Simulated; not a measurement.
C2H8BFSi, SMILES `B[SiH](C)CF`. Charge 0, multiplicity 1.

```xyz
13

B    -0.677   -0.266    1.919
Si   -0.448   -0.147   -0.074
C     0.764   -1.370   -0.811
C     0.023    1.618   -0.602
F     1.265    1.951   -0.053
H    -0.470   -1.276    2.528
H    -1.087    0.670    2.544
H    -1.821   -0.383   -0.632
H     0.516   -2.391   -0.512
H     1.778   -1.154   -0.465
H     0.762   -1.322   -1.902
H    -0.709    2.352   -0.250
H     0.104    1.718   -1.690
```

Task: List the harmonic frequencies (cm⁻¹, unscaled) at PBE0-D4/def2-TZVP. (An estimate is asked.)

Result: Computed: 62, 106, 130, 149, 186, 203, 320, 560, 600, 609, 633, 703, 740, 807, 861, 882, 926, 1041, 1173, 1242, 1275, 1308, 1449, 1453, 1463, 2147, 2578, 2662, 3041, 3052, 3096, 3137, 3140.

Task: Is this a minimum?

Result: Yes, all 33 modes are real.

Task: Give the ideal-gas thermochemistry at 298.15 K and 1 bar (rigid rotor, harmonic oscillator; point group C1, symmetry number 1).

Result: Zero-point energy 249.6 kJ/mol; H(298) − E = 274.2 kJ/mol; entropy 370.9 J/(mol·K), of which translation 165.0, rotation 112.5, vibration 93.4; G(298) − E = 163.7 kJ/mol. Modes under 100 cm⁻¹ are hindered rotations or soft bends, so the harmonic entropy is rough.

Task: And at 400, 500, 600, 800 and 1000 K?

Result: 
| T (K) | H − E (kJ/mol) | S (J/mol/K) | G − E (kJ/mol) |
| --- | --- | --- | --- |
| 400 | 288.5 | 411.8 | 123.8 |
| 500 | 304.8 | 448.1 | 80.7 |
| 600 | 323.0 | 481.3 | 34.2 |
| 800 | 363.9 | 539.9 | -68.0 |
| 1000 | 409.3 | 590.5 | -181.2 |

Wall times of runs on this molecule (13 atoms): PBE0-D4/def2-TZVP relaxation, 51 s; PBE0-D4/def2-TZVP vibrational analysis, 3.7 min. They ran on 4 threads of Arm Neoverse V1 (where recorded). Some hosts were shared, so the times are rough. The program was a development build.
